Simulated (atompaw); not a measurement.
Logarithmic derivatives: thorium (Th), PAW (atompaw)

| Item | Value |
| --- | --- |
| Element | thorium (Th) |
| Generator | atompaw 4.2.0.5 |
| Type | PAW |
| Functional | LDA (PW92) |
| Relativity | scalar-relativistic |
| Frozen core | [Xe] 4f14 5d10 |
| Valence charge | 12 |
| Reference configuration | 5f0 6s2 6p6 6d2 7s1.5 7p0 (charge +0.5) |
| Partial waves | 6s (bound): rc 2.40 bohr; 7s (bound): rc 2.75 bohr; 6p (bound): rc 2.15 bohr; 7p (bound, empty): rc 3.00 bohr; 6d (bound): rc 3.00 bohr; 6d channel at 4.7 Ry: rc 3.00 bohr; 5f (bound, empty): rc 2.35 bohr; 5f channel at 2.3 Ry: rc 3.00 bohr |
| Local potential | bessel scheme, radius 3.00 bohr |
| Core correction | smooth core density matched at 2.55 bohr |
| Augmentation charge | besselshape compensation charge, radius 3.00 bohr; PAW radius 3.00 bohr; waves and projectors: custom polynom gramschmidtortho |

The phase is arctan(r·u′/u) with u = r·R(r), unwrapped; energies in Ry, scanned from -6 to 5 Ry. A pole is an energy at which the radial function vanishes at the test radius. The pseudo phase is shifted by a multiple of π to meet the all-electron one at the reference energy, and phase errors are pseudo minus all-electron; the curves can meet again beyond the range given. Levels narrower than the energy grid can be missing from the lists of poles.

For each channel, where are the poles, and over which energies does the pseudopotential scatter like the atom?

```tsv
channel	radius (bohr)	reference energy (Ry)	poles, all-electron	poles, pseudo	unbroken range about the reference energy with phases within 0.05 rad	phase error 1 Ry above the reference energy (rad)
s	3.02	-0.52	-3.53, 2.41	-3.53, 1.95	below 2.2	-0.026
p	3.02	-0.25	-1.66, 4.17	-1.66, 4.15	the whole range	+0.000
d	3.02	-0.44	0.65	0.64	the whole range	-0.001
f	3.02	-0.51	-0.36, 3.74	-0.36, 3.94	below 1.1	+0.021
```

Phases in the p channel:

```tsv
E (Ry)	all-electron	pseudo
-6.00	1.419	1.419
-5.76	1.415	1.415
-5.52	1.410	1.410
-5.28	1.405	1.405
-5.04	1.399	1.399
-4.80	1.393	1.393
-4.56	1.385	1.386
-4.32	1.377	1.377
-4.08	1.367	1.367
-3.84	1.356	1.356
-3.60	1.341	1.341
-3.36	1.323	1.323
-3.12	1.297	1.297
-2.88	1.258	1.258
-2.64	1.188	1.188
-2.40	1.018	1.019
-2.16	0.133	0.133
-1.92	-1.306	-1.306
-1.68	-1.560	-1.560
-1.44	-1.654	-1.654
-1.20	-1.709	-1.709
-0.96	-1.752	-1.752
-0.72	-1.791	-1.791
-0.48	-1.833	-1.833
-0.24	-1.883	-1.883
0.00	-1.946	-1.946
0.24	-2.034	-2.034
0.48	-2.172	-2.172
0.72	-2.409	-2.408
0.96	-2.840	-2.839
1.20	-3.456	-3.454
1.44	-3.939	-3.938
1.68	-4.208	-4.207
1.92	-4.359	-4.359
2.16	-4.454	-4.454
2.40	-4.518	-4.518
2.64	-4.564	-4.564
2.88	-4.600	-4.600
3.12	-4.628	-4.629
3.36	-4.652	-4.653
3.60	-4.672	-4.673
3.84	-4.690	-4.691
4.08	-4.706	-4.708
4.32	-4.721	-4.723
4.56	-4.736	-4.738
4.80	-4.750	-4.753
```

Cost: the atompaw run behind this took 17 s of wall time on one thread (processor not recorded).
